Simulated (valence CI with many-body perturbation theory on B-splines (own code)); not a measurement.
## Energy levels of Ra⁵⁵⁺

Computed by relativistic CI+MBPT: five valence electrons over a frozen Dirac-Fock core [Ar] 3d10, radial functions for each j: 11 s, 11 p, 10 d, 8 f, 5 g, 2 h, with the one-electron correlation potential Σ1, the two-electron term Σ2, the three-electron term Σ3, Breit, model QED; selected CI, second order for the rest, scaled by the run's own slope (own B-spline code, finite nucleus).

No measured spectrum was set against this ion. As an estimate, large intervals hold to a few tenths of a per cent, small ones and those within an open d or f shell to about a per cent. Among the levels kept, up to 2100 cm⁻¹ of a level comes from second order outside the variational space, and about a tenth of that is noise between levels of different J, which matters for small intervals.

Levels 1 to 45 of 171, with energies above the lowest level, (4s^2 4p1/2^2 4p3/2) J=3/2. "Leading %" is the weight of the configuration and term that name the level; weights of strongly mixed levels are sums over their largest components and can fall short. In the jj column 3d3/2^4 stands for four electrons in 3d with j = 3/2. Lifetimes count E1, E2, E3, M1 and M2 decay at the calculated energies, and are blank where another channel may lead or the interval is too uncertain; long ones can be off by a factor of two.

```tsv
No.	Configuration	Term	J	E (Ry)	Leading %	Second component	g	Lifetime	Leading jj
1	4s²4p³	²P°	3/2	0.000	48	27 % 4s²4p³ ²D°	1.343		4s^2 4p1/2^2 4p3/2 (100 %)
2	4s²4p²4d	²D	3/2	15.072	41	33 % 4s²4p²4d ⁴F	0.784	27.4 ps	4s^2 4p1/2^2 4d3/2 (99 %)
3	4s²4p³	⁴S°	3/2	17.250	55	44 % 4s²4p³ ²D°	1.459	8.08 ns	4s^2 4p1/2 4p3/2^2 (99 %)
4	4s²4p³	²D°	5/2	17.754	99		1.192	30.7 ns	4s^2 4p1/2 4p3/2^2 (99 %)
5	4s²4p³	²P°	1/2	18.406	99		0.655	13.0 ns	4s^2 4p1/2 4p3/2^2 (99 %)
6	4s²4p²4d	²D	5/2	19.448	33	20 % 4s²4p²4d ⁴D	1.200	1.90 ps	4s^2 4p1/2^2 4d5/2 (98 %)
7	4s4p⁴	⁴P	5/2	27.318	68	28 % 4s4p⁴ ²D	1.465	1.95 ps	4s 4p1/2^2 4p3/2^2 (96 %)
8	4s4p⁴	²S	1/2	28.754	60	25 % 4s4p⁴ ⁴P	2.052	895 fs	4s 4p1/2^2 4p3/2^2 (94 %)
9	4s4p⁴	²P	3/2	28.900	44	32 % 4s4p⁴ ²D	1.176	475 fs	4s 4p1/2^2 4p3/2^2 (90 %)
10	4s²4p²4d	⁴F	5/2	32.226	46	45 % 4s²4p²4d ²F	0.959	42.1 ps	4s^2 4p1/2 4p3/2 4d3/2 (99 %)
11	4s²4p²4d	⁴F	3/2	32.299	39	27 % 4s²4p²4d ⁴D	0.900	4.13 ps	4s^2 4p1/2 4p3/2 4d3/2 (98 %)
12	4s²4p²4d	⁴D	1/2	32.305	80	15 % 4s²4p²4d ²P	0.191	40.4 ps	4s^2 4p1/2 4p3/2 4d3/2 (99 %)
13	4s²4p²4d	²G	7/2	32.753	53	26 % 4s²4p²4d ²F	1.025	269 ps	4s^2 4p1/2 4p3/2 4d3/2 (98 %)
14	4s²4p²4d	²D	5/2	34.141	37	24 % 4s²4p²4d ²F	1.161	204 fs	4s^2 4p1/2 4p3/2 4d3/2 (95 %)
15	4s²4p²4d	²D	3/2	34.322	35	26 % 4s²4p²4d ²P	1.194	150 fs	4s^2 4p1/2 4p3/2 4d3/2 (91 %)
16	4s²4p²4d	²P	1/2	34.405	38	34 % 4s²4p²4d ⁴P	1.696	184 fs	4s^2 4p1/2 4p3/2 4d3/2 (95 %)
17	4s²4p³	²P°	3/2	35.748	51	28 % 4s²4p³ ²D°	1.312	2.50 ns	4s^2 4p3/2^3 (99 %)
18	4s²4p²4d	⁴D	7/2	35.920	48	36 % 4s²4p²4d ⁴F	1.308	605 ps	4s^2 4p1/2 4p3/2 4d5/2 (99 %)
19	4s²4p²4f	²F°	5/2	36.047	40	30 % 4s²4p²4f ⁴G°	0.847	2.31 ps	4s^2 4p1/2^2 4f5/2 (98 %)
20	4s²4p²4d	²G	9/2	36.498	63	36 % 4s²4p²4d ⁴F	1.185	187 ns	4s^2 4p1/2 4p3/2 4d5/2 (99 %)
21	4s²4p²4d	²P	3/2	36.526	46	24 % 4s²4p²4d ⁴P	1.345	2.63 ps	4s^2 4p1/2 4p3/2 4d5/2 (97 %)
22	4s²4p²4d	²F	5/2	36.715	36	27 % 4s²4p²4d ²D	1.120	2.67 ps	4s^2 4p1/2 4p3/2 4d5/2 (97 %)
23	4s²4p²4f	²F°	7/2	37.360	35	17 % 4s²4p²4f ⁴F°	1.139	3.37 ps	4s^2 4p1/2^2 4f7/2 (98 %)
24	4s²4p²4d	²D	5/2	37.703	38	38 % 4s²4p²4d ⁴P	1.279	669 fs	4s^2 4p1/2 4p3/2 4d5/2 (95 %)
25	4s²4p²4d	²F	7/2	37.797	62	17 % 4s²4p²4d ⁴F	1.128	936 fs	4s^2 4p1/2 4p3/2 4d5/2 (97 %)
26	4s²4p²4d	²D	3/2	38.042	61	21 % 4s²4p²4d ²P	0.933	1.37 ps	4s^2 4p1/2 4p3/2 4d5/2 (98 %)
27	4s²4p²4d	²P	1/2	38.182	56	36 % 4s²4p²4d ²S	1.213	1.07 ps	4s^2 4p1/2 4p3/2 4d5/2 (97 %)
28	4s4p³4d	⁴D°	5/2	42.158	29	19 % 4s4p³4d ⁶D°	1.260	13.0 ps	4s 4p1/2^2 4p3/2 4d3/2 (96 %)
29	4s4p³4d	⁴D°	3/2	42.220	28	22 % 4s4p³4d ⁶D°	1.275	6.44 ps	4s 4p1/2^2 4p3/2 4d3/2 (97 %)
30	4s4p³4d	⁴P°	1/2	42.242	47	28 % 4s4p³4d ⁶D°	2.370	15.5 ps	4s 4p1/2^2 4p3/2 4d3/2 (97 %)
31	4s4p³4d	⁴F°	7/2	42.662	23	16 % 4s4p³4d ²F°	1.249	12.4 ps	4s 4p1/2^2 4p3/2 4d3/2 (93 %)
32	4s4p³4d	²D°	3/2	43.516	31	13 % 4s4p³4d ⁴F°	1.002	873 fs	4s 4p1/2^2 4p3/2 4d3/2 (89 %)
33	4s4p³4d	⁴D°	1/2	44.122	46	28 % 4s4p³4d ²P°	0.546	521 fs	4s 4p1/2^2 4p3/2 4d3/2 (95 %)
34	4s4p³4d	²F°	5/2	44.122	34	22 % 4s4p³4d ⁴G°	0.921	409 fs	4s 4p1/2^2 4p3/2 4d3/2 (94 %)
35	4s4p⁴	⁴P	3/2	45.064	77	15 % 4s4p⁴ ²D	1.549	612 fs	4s 4p1/2 4p3/2^3 (94 %)
36	4s4p³4d	⁴F°	9/2	45.763	49	28 % 4s4p³4d ⁶D°	1.345	23.7 ps	4s 4p1/2^2 4p3/2 4d5/2 (98 %)
37	4s4p⁴	²D	5/2	45.884	67	27 % 4s4p⁴ ⁴P	1.305	598 fs	4s 4p1/2 4p3/2^3 (94 %)
38	4s4p³4d	⁴D°	5/2	46.640	30	20 % 4s4p³4d ⁴P°	1.377	1.36 ps	4s 4p1/2^2 4p3/2 4d5/2 (97 %)
39	4s4p⁴	²P	1/2	46.890	58	33 % 4s4p⁴ ⁴P	1.360	268 fs	4s 4p1/2 4p3/2^3 (92 %)
40	4s4p⁴	²P	3/2	46.988	44	43 % 4s4p⁴ ²D	1.081	273 fs	4s 4p1/2 4p3/2^3 (91 %)
41	4s4p³4d	²F°	7/2	47.145	32	16 % 4s4p³4d ⁴D°	1.250	1.37 ps	4s 4p1/2^2 4p3/2 4d5/2 (91 %)
42	4s4p³4d	²D°	3/2	47.206	35	18 % 4s4p³4d ⁴D°	1.128	1.70 ps	4s 4p1/2^2 4p3/2 4d5/2 (91 %)
43	4s²4p4d²	⁴G°	5/2	47.692	50	34 % 4s²4p4d² ²F°	0.757	522 fs	4s^2 4p1/2 4d3/2^2 (95 %)
44	4s4p³4d	⁴D°	7/2	47.795	30	26 % 4s4p³4d ²F°	1.201	534 fs	4s 4p1/2^2 4p3/2 4d5/2 (93 %)
45	4s4p³4d	²P°	1/2	48.224	48	33 % 4s4p³4d ⁴D°	0.670	1.32 ps	4s 4p1/2^2 4p3/2 4d5/2 (96 %)
```

The ionisation energy to 4s²4p² ³P0 of the next ion comes out as 3369.6 eV (NIST: 3368 ± 5 eV (theoretical)). All 171 levels together are meant to be complete up to 68.416 Ry.

Timing: a run of the calculation behind this took 5.4 min of wall time on one thread of Arm Neoverse V1. The host was shared, so the time is rough.
